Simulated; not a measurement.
`COC(N)N` + `[OH][Ge]([F])([F])[F]` → `C[O][Ge]([F])([F])[F]` + `NC(N)O`  (substitution at a C–O bond)

Calculated with an electronic-structure code (gas phase, PBE0-D4/def2-TZVP geometries, no zero-point term in ΔE). CCSD(T)/CBS is the MP2 limit (def2-TZVPP, def2-QZVPP) plus CCSD(T) − MP2 in def2-TZVPP, frozen cores. DFT in def2-TZVPP. B3LYP here is the variant with VWN-RPA as its local correlation; programs differ in this. For Ge outer-core shells are correlated without core-valence functions, which leaves a few kJ/mol of doubt a bond. Scalar relativity is left out up to krypton. Each species was taken in one conformer, which may not be the lowest.

`COC(N)N`:

Cartesian coordinates in Å:
```
C -0.882 -0.797 1.388
O -0.532 0.378 0.694
C 0.500 0.196 -0.248
N 0.968 1.473 -0.700
N 0.025 -0.649 -1.312
H -0.019 -1.204 1.934
H -1.261 -1.568 0.712
H -1.655 -0.525 2.107
H 1.344 -0.319 0.238
H 1.292 2.022 0.088
H 0.200 1.984 -1.124
H 0.766 -0.799 -1.986
H -0.745 -0.193 -1.791
```

`[OH][Ge]([F])([F])[F]`:

```xyz
6

O    -0.412   -1.274   -0.413
Ge    0.042    0.255    0.254
F    -0.372    0.255    1.897
F     1.712    0.561    0.118
F    -0.745    1.561   -0.504
H    -0.226   -1.359   -1.352
```

`C[O][Ge]([F])([F])[F]`:

Cartesian coordinates in Å:
```
C 0.539 -0.172 -1.312
O 0.356 -0.792 -0.041
Ge -0.455 0.044 1.230
F 0.336 1.489 1.673
F -0.522 -0.967 2.589
F -2.047 0.487 0.809
H 1.062 -0.894 -1.938
H 1.148 0.732 -1.230
H -0.418 0.073 -1.779
```

`NC(N)O`:

Z-matrix (Å, degrees):
```
C
N 1 1.431
O 1 1.420 2 104.5
N 1 1.430 2 107.4 3 -123.6
H 1 1.105 2 114.6 3 118.0
H 2 1.010 1 110.9 3 -56.1
H 2 1.010 1 110.3 3 -178.3
H 3 0.960 1 108.0 2 163.6
H 4 1.011 1 111.8 2 -177.4
H 4 1.014 1 109.2 2 61.4
```

**Question.** Is it downhill or uphill in electronic energy at CCSD(T)/CBS, and by how much? (An estimate is asked.)

**Answer.** The calculation gave: Uphill: ΔE = +0.16 eV.

**Question.** What do these levels give: B3LYP-D4, PBE0, B3LYP, CCSD/def2-TZVPP, HF/def2-QZVPP, MP2/def2-QZVPP? (An estimate is asked.)

**Answer.** Computed: B3LYP-D4 0.15, PBE0 0.17, B3LYP 0.14, CCSD/def2-TZVPP 0.17, HF/def2-QZVPP 0.13, MP2/def2-QZVPP 0.17 eV.

Largest T1 diagnostic among the species: 0.012.

In def2-TZVPP, CCSD(T) changes the Hartree–Fock value by +0.04 eV (the triples alone add +0.01 eV) and MP2 changes it by +0.04 eV.

Wall times of runs on species here (6 to 13 atoms): PBE0-D4/def2-TZVPP single point (4 runs), 1.8 to 24 s each on 2 to 4 threads; MP2/def2-QZVPP single point (4 runs), 10 s to 1.8 min each on 2 to 4 threads, plus one NVIDIA H100 GPU for one of the runs; PBE0-D4/def2-TZVP relaxation (4 runs), 17 s to 2.1 min each on 2 to 4 threads, plus one NVIDIA H100 GPU for one of the runs; CCSD(T)/def2-TZVPP single point (4 runs), 63 s to 1.9 min each on 2 to 4 threads, plus one NVIDIA H100 GPU for one of the runs. They ran on various AMD EPYC, Arm Neoverse and Intel Xeon processors (where recorded). Some hosts and some GPUs were shared, and the program was a development build.
